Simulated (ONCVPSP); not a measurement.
**What one change does to a pseudopotential (Fm (Z = 100), ONCV)**

* Element: Fm
* Generator: ONCVPSP 4.0.1
* Type: optimised norm-conserving Vanderbilt (ONCV)
* Functional: LDA (Perdew-Zunger)
* Relativity: scalar-relativistic
* Frozen core: [Xe] 4f14 5d10
* Valence charge: 22
* Reference configuration: 5f12 6s2 6p6 7s2
* Partial waves: 6s+7s: rc 2.10 bohr, ncon 3, nbas 8, qcut 6.3 1/bohr, 2 projectors; 6p: rc 1.55 bohr, ncon 3, nbas 6, qcut 6.2 1/bohr, 2 projectors, debl 3.8 Ha; d scattering state at 0.36 Ha: rc 2.20 bohr, ncon 4, nbas 8, qcut 4.3 1/bohr, 2 projectors, debl 2.4 Ha; 5f: rc 1.30 bohr, ncon 4, nbas 8, qcut 10.6 1/bohr, local
* Local potential: the f channel
* Core correction: Teter function, fcfact 2.5, rcfact 1.25

In the d channel the program set the typed energies aside and used 0.050, 2.450 Ha.

All-electron outer shells of the reference configuration (LDA (Perdew-Zunger), scalar-relativistic, ld1.x):

```
shell  level (eV)  outermost node (bohr)  outermost maximum (bohr)
   6s      -60.35                   0.66                      1.14
   6p      -25.13                   0.76                      1.39
   5f       -5.13                   0.37                      0.82
   7s       -4.26                   1.50                      3.14
```

Change: all radii but the core radius scaled by about 0.84 (s 1.76, p 1.30, d 1.84, f 1.08 bohr).

Cutoffs: the cutoffs (Ha) at which the residual kinetic energy of the hardest occupied pseudo-wave falls to 1 and 0.1 mHa per electron; they do not see the model core or the augmentation charge, which bear on the density cutoff. Errors are all-electron minus pseudo energies relative to the spin-unpolarised reference configuration.

Predict the effect on cutoff, ghosts and configuration errors.

The potential gets harder (57 Ha and 147 Ha → 201 Ha and 237 Ha); both files keep a bound ghost (s); of the 4 tests that both files solve, the error grows in 1 and shrinks in 1 by more than 15 % and 0.3 meV (median size 7.8 → 9.2 meV). A smaller radius makes the pseudo-wave follow the all-electron one further in, where it bends more sharply, so more plane waves are needed.

```tsv
quantity	base	changed
cutoff, loose	57 Ha	201 Ha
cutoff, tight	147 Ha	237 Ha
loose cutoff by channel	s 13 Ha, p 17 Ha, f 57 Ha	s 15 Ha, p 19 Ha, f 201 Ha
bound ghosts	s	s
GHOST(+) flags under 300 eV	p at 41.3 eV, d at 107.3 eV	p at 40.3 eV, d at 91.7 eV
error for 5f12 6s2 6p6 7s1, meV [ΔE 7.01 eV]	-5.1	-5.1
error for 5f12 6s2 6p6 7s0, meV [ΔE 19.91 eV]	-13	-13
error for 5f11 6s2 6p6 7s0, meV [ΔE 47.34 eV]	-10	-4.8
error for 5f11 6s2 6p6 6d1 7s1, meV [ΔE 14.17 eV]	-4.3	-14
rms error of d²Exc/dni dnj with the model core, mHa	2.59	2.59
```

 A true bound ghost makes a file unfit for plane-wave use even where its test errors are small: the radial tests pick states by their node count and pass the ghost by.

Of two timed runs behind this, the shorter took 3.9 s of wall time and the longer 4 s, on one thread (processor not recorded).
